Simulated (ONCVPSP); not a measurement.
## Pseudopotential generation for actinium: ONCV, PBE, fully relativistic.

- Element: Ac (Z = 89)
- Generator: ONCVPSP 4.0.1
- Type: optimised norm-conserving Vanderbilt (ONCV)
- Functional: PBE
- Relativity: fully relativistic
- Frozen core: [Xe] 4f14 5d10
- Valence charge: 11
- Reference configuration: 6s2 6p6 6d1 7s2
- Partial waves: 6s+7s: rc 2.85 bohr, ncon 4, nbas 9, qcut 3.5 1/bohr, 2 projectors; 6p: rc 2.60 bohr, ncon 4, nbas 8, qcut 4.2 1/bohr, 2 projectors, debl 3.9 Ha; 6d: rc 3.85 bohr, ncon 3, nbas 8, qcut 4.3 1/bohr, 2 projectors, debl 3.9 Ha; f scattering state at 0.07 Ha: rc 2.60 bohr, ncon 3, nbas 7, qcut 4.8 1/bohr, local
- Local potential: the f channel
- Core correction: polynomial model core, fcfact 0.5

Open shells are filled in proportion to 2j + 1.

Poles of the logarithmic derivatives, all-electron (AE) and pseudo (PS). s: poles at -1.4, 1.8 (AE) and -1.4, 2.2, 4.8 (PS) Ha. p3/2: poles at -0.2, 4.0 (AE) and -0.1, 4.2 (PS) Ha. p1/2: poles at -0.6, 3.3 (AE) and -0.6, 3.4 (PS) Ha. d5/2: poles at 0.1, 1.8, 4.4 (AE) and 0.1, 0.4, 2.5, 4.5 (PS) Ha. d3/2: poles at 0.1, 1.7, 4.3 (AE) and 0.1, 0.3, 2.4, 4.4 (PS) Ha. f7/2: poles at 0.2, 3.0 (AE) and 0.3, 4.5 (PS) Ha. f5/2: poles at 0.2, 3.0 (AE) and 0.3, 4.5 (PS) Ha. Test radii: s 2.90, p3/2 2.64, p1/2 2.64, d5/2 3.91, d3/2 3.91, f7/2 2.64, f5/2 2.64 bohr.

* Cutoffs needed: 6.5 Ha and 9.1 Ha (the cutoffs (Ha) at which the residual kinetic energy of the hardest occupied pseudo-wave falls to 1 and 0.1 mHa per electron) The cutoffs count occupied waves only; projector 1 of the f channel, the hardest unoccupied one, needs 16 Ha at the loose tolerance.
* Ghost test: ghosts flagged at negative energy: s at -99.2 eV; GHOST(+) flagged for p1/2 at 167.9 eV, p3/2 at 178.6 eV, p3/2 at 384.6 eV, p3/2 at 592.9 eV; a true bound ghost makes a file unfit for plane-wave use
* Configuration tests: 1 of 4 tests not solved or not reliable
* rms error of d²Exc/dni dnj: 6.48 mHa without and 1.92 mHa with the model core

Cost: the ONCVPSP run behind this took 8.8 s of wall time on one thread (processor not recorded).
